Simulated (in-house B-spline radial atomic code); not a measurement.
Atomic self-consistent-field run: Ra. Method: scalar-relativistic (X2C) TPSS, spin-polarised, spherical fractional occupations, Fermi nucleus of rms radius 5.7211 fm. Calculated with an all-electron radial atomic-structure program (B-spline basis).

Command:
```bash
python run_scf.py task.json out
```
Settings (nuclear radius in fm, mass in u):
```
Z                88
configuration    [Rn] 7s2
hamiltonian      x2c
method           tpss,tpss
spin_polarised   True
nucleus          fermi
rms_radius       5.7211
atomic_mass      226.02541
speed_of_light   137.035999084
```

Output (hartree, bohr):
```
 radial grid: 76 intervals, B-splines of order 8, outer radius 50 bohr

 iter        energy (Eh)    residual
    1      -24980.559443    1.32e-01
    2      -24980.564637    2.58e-03
    3      -24980.564798    6.37e-04
    4      -24980.564802    3.41e-04
    5      -24980.564804    9.26e-05
    6      -24980.564804    2.66e-05
    7      -24980.564804    4.81e-06
    8      -24980.564804    1.33e-06
    9      -24980.564804    3.70e-07

 total energy                    -24980.56480
 kinetic                           29932.6981
 electron-nucleus                 -63921.7958
 Hartree                            9455.3067
 exchange-correlation               -446.7739

 orbital      occ     eigenvalue          <r>       <r^2>       <1/r>       r_max
 1s up      1.000     -3812.9382    0.0136486 0.000267139     129.477     0.00773
 1s down    1.000     -3812.9382    0.0136486 0.000267139     129.477     0.00773
 2s up      1.000      -700.4883    0.0602171  0.00436716     30.7889     0.05143
 2s down    1.000      -700.4883    0.0602171  0.00436716     30.7889     0.05143
 2p up      3.000      -594.3378    0.0556114  0.00380511     23.3469     0.04282
 2p down    3.000      -594.3378    0.0556114  0.00380511     23.3469     0.04282
 3s up      1.000      -173.8788     0.157146   0.0284139     10.9337       0.146
 3s down    1.000      -173.8788     0.157146   0.0284139     10.9337       0.146
 3p up      3.000      -143.8587     0.159962   0.0298033     8.98966       0.147
 3p down    3.000      -143.8587     0.159962   0.0298033     8.98966       0.147
 3d up      5.000      -114.1794     0.146231   0.0250142     8.19263      0.1203
 3d down    5.000      -114.1794     0.146231   0.0250142     8.19263      0.1203
 4s up      1.000       -42.7228     0.343836    0.133571     4.57951      0.3265
 4s down    1.000       -42.7228     0.343836    0.133571     4.57951      0.3265
 4p up      3.000       -32.8263     0.367255    0.153344     3.88427      0.3455
 4p down    3.000       -32.8263     0.367255    0.153344     3.88427      0.3455
 4d up      5.000       -21.7259     0.384378    0.170269     3.45232      0.3507
 4d down    5.000       -21.7259     0.384378    0.170269     3.45232      0.3507
 5s up      1.000        -8.8889     0.733933    0.602275     1.95416       0.691
 5s down    1.000        -8.8889     0.733933    0.602275     1.95416       0.691
 5p up      3.000        -5.9231     0.824065    0.762694     1.64878      0.7639
 5p down    3.000        -5.9231     0.824065    0.762694     1.64878      0.7639
 4f up      7.000        -9.9923     0.388112    0.177619     3.08389      0.3083
 4f down    7.000        -9.9923     0.388112    0.177619     3.08389      0.3083
 5d up      5.000        -2.5468     0.996936     1.13313     1.32333      0.8807
 5d down    5.000        -2.5468     0.996936     1.13313     1.32333      0.8807
 6s up      1.000        -1.2850      1.68514     3.17739     0.78679       1.526
 6s down    1.000        -1.2850      1.68514     3.17739     0.78679       1.526
 6p up      3.000        -0.6210      2.09049     4.93595     0.61525       1.829
 6p down    3.000        -0.6210      2.09049     4.93595     0.61525       1.829
 7s up      1.000        -0.1191      4.79831     25.9731    0.260282       4.175
 7s down    1.000        -0.1191      4.79831     25.9731    0.260282       4.175
```

Cost of the run: 0.76 s on 1 thread of Arm Neoverse V1, with other jobs on the host.

One-electron X2C: radii and densities carry no picture-change correction, so inner-shell <1/r> comes out high (for 1s by about 2 % at Z = 33, 5 % at 54, 10 % at 75, 30 % at 118) and <r> low.
